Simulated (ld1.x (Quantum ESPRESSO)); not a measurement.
**Pseudopotential generation for titanium (Ti): TM, PW91, scalar-relativistic.**

titanium (Ti), norm-conserving Troullier–Martins (Kleinman–Bylander form), made with ld1.x (Quantum ESPRESSO) 7.5 (PW91, scalar-relativistic). Core [Ar], reference 3d2 4s2 4p0. Waves: 4s (bound): rc 2.10 bohr; 4p (bound, empty): rc 3.75 bohr; 3d (bound): rc 1.75 bohr. Local part: all-electron potential smoothed inside 2.70 bohr (lloc = -2). Core correction: a·sin(br)/r model core inside 1.00 bohr.

Task: Estimate the cutoffs (Ry, on a coarse ladder) from which the occupation-weighted sum of valence levels, in a spherical-Bessel basis at the reference potential, stays within 10 and 1 mRy of its value at 400 Ry.

Result: 70 Ry and 80 Ry.

Task: Does the potential have ghost states?

Result: No extra level below or beside the all-electron valence levels (s, p, d, f tested).

Task: Which valence shell sets the plane-wave cutoff?

Result: 3d: its level needs 70 Ry to come within 1 mRy, against 30 Ry for 4s.

Task: Tests: 3d2 4s1 4p0; 3d2 4s0 4p0; 3d1 4s0 4p0; 3d2 4s0 4p2; 3d1 4s2 4p1; 3d2 4s1 4p1; 3d2.5 4s1.5 4p0. Which has the largest error in its energy relative to the reference configuration, and how large is it?

Result: 3d1 4s0 4p0, with -579 meV (all-electron minus pseudo) on +48.04 eV.

Timing: the run behind this took 1.5 s on one thread (processor not recorded).
